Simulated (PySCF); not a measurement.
Cartesian coordinates in Å; atom numbers follow the order of the lines, from 1:
```xyz
20

Zr    1.4381   -0.1616   -2.2778
C     1.0394    0.0045   -0.1531
C    -0.3236    0.0411    0.5614
C    -0.0839    0.0325    2.0761
C    -1.0824    1.3156    0.1833
C    -1.1591   -1.1836    0.1791
H     1.6425   -0.8572    0.2145
H     1.6364    0.9059    0.1085
H     0.4565   -0.8757    2.3867
H    -1.0376    0.0643    2.6273
H     0.5151    0.9033    2.3857
H    -0.4959    2.2162    0.4251
H    -1.3161    1.3478   -0.8920
H    -2.0337    1.3771    0.7348
H    -1.4065   -1.1917   -0.8949
H    -0.6275   -2.1211    0.4065
H    -2.1096   -1.1931    0.7356
Cl    3.7628    0.0528   -2.4240
Cl    0.3450    1.6099   -3.3317
Cl    0.7026   -2.2727   -2.9517
```

Geometry: PBE0-D3(BJ)/def2-SVP; GIAO absolute shieldings from PySCF, gas phase, scalar relativity only through the core potential, averaged over equivalent atoms.

At B3LYP/pcSseg-1 (def2-TZVP on Zr) (252 basis functions, 88 s wall time on 1 thread of an Arm Neoverse V1, shared host):
```
                             atoms  σ (ppm)
                                C2     72.4
                                C3    140.1
                          C4/C5/C6    143.4
                             H7/H8    29.15
H9/H10/H11/H12/H13/H14/H15/H16/H17    30.25
                    Cl18/Cl19/Cl20    362.0
```

**Question.** What do these become at PBE0/pcSseg-1 (def2-TZVP on Zr)?

**Answer.** 
```csv
atoms,σ at PBE0/pcSseg-1 (def2-TZVP on Zr),change
C2,79.0,+6.6
C3,146.9,+6.8
C4/C5/C6,149.2,+5.8
H7/H8,29.02,-0.13
H9/H10/H11/H12/H13/H14/H15/H16/H17,30.14,-0.11
Cl18/Cl19/Cl20,389.4,+27.4
```

The largest change is at Cl18/Cl19/Cl20 (chlorine bonded to Zr). Cost: 252 basis functions, 2 min wall time on 1 thread of an Arm Neoverse V1, shared host. The order of the carbon signals is the same at both levels.

Zr is described by an effective core potential, so it has no shielding of its own here; spin–orbit effects on the atoms bonded to it, which can be large, are absent, and the values of these neighbours are rough. The averaged Cl atoms aren't alike in the static structure (σ from 355 to 370 ppm); the average presumes fast exchange among these sites.
